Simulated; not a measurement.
Basis sets compared for CuCp(CO) (C₆H₅CuO). Total charge 0; singlet. Geometry PBE-D4/def2-SVP. The program on 4 threads of Intel Xeon on a shared host; times are rough, and most runs start from earlier orbitals.

```tsv
atom	x (Å)	y (Å)	z (Å)
Cu1	-0.404	-0.533	0.812
C2	1.410	0.313	-0.104
C3	0.462	1.368	0.119
C4	-0.711	1.079	-0.655
C5	-0.489	-0.153	-1.355
C6	0.821	-0.627	-1.014
H7	2.412	0.244	0.337
H8	0.613	2.246	0.758
H9	-1.615	1.698	-0.710
H10	-1.194	-0.642	-2.039
H11	1.295	-1.541	-1.392
C12	-1.079	-1.431	2.175
O13	-1.520	-2.021	3.067
```

The 6-31G sets use Cartesian d functions.

Binding counts from free atoms (Cu doublet, C triplet, H doublet, O triplet) in the same basis, without a counterpoise term.

```csv
level,functions,energy (Eh),HOMO (eV),LUMO (eV),binding per atom (eV),wall time
HF/STO-3G,58,-1921.3411,-2.08,5.76,–,8 s
HF/6-31G,102,-1943.4678,-7.95,1.89,3.27,2.4 s
HF/def2-TZVP,292,-1943.9953,-7.98,2.07,3.35,13 s
PBE-D4/def2-SVP,154,-1946.3492,-5.32,-2.13,5.15,4.3 s
PBE-D4/def2-TZVP,292,-1946.9336,-5.49,-2.24,5.04,10 s
revPBE-D4/def2-TZVP (with forces),292,-1947.3924,-5.40,-2.14,4.89,11 s
PBE0-D4/def2-SVP,154,-1946.3560,-6.23,-1.31,4.97,6 s
PBE0-D4/def2-TZVP,292,-1946.9300,-6.36,-1.38,4.88,16 s
```

Question: Estimate the rows for PBE-D4/def2-TZVPD, revPBE-D4/def2-TZVPD, PBE0-D4/def2-TZVPD.

Answer: 
```json
{"level": "PBE-D4/def2-TZVPD", "functions": "355", "energy (Eh)": "-1946.9360", "HOMO (eV)": "-5.53", "LUMO (eV)": "-2.29", "binding per atom (eV)": "5.04", "wall time": "22 s"}
{"level": "revPBE-D4/def2-TZVPD", "functions": "355", "energy (Eh)": "-1947.3949", "HOMO (eV)": "-5.44", "LUMO (eV)": "-2.19", "binding per atom (eV)": "4.89", "wall time": "21 s"}
{"level": "PBE0-D4/def2-TZVPD", "functions": "355", "energy (Eh)": "-1946.9319", "HOMO (eV)": "-6.39", "LUMO (eV)": "-1.43", "binding per atom (eV)": "4.88", "wall time": "28 s"}
```
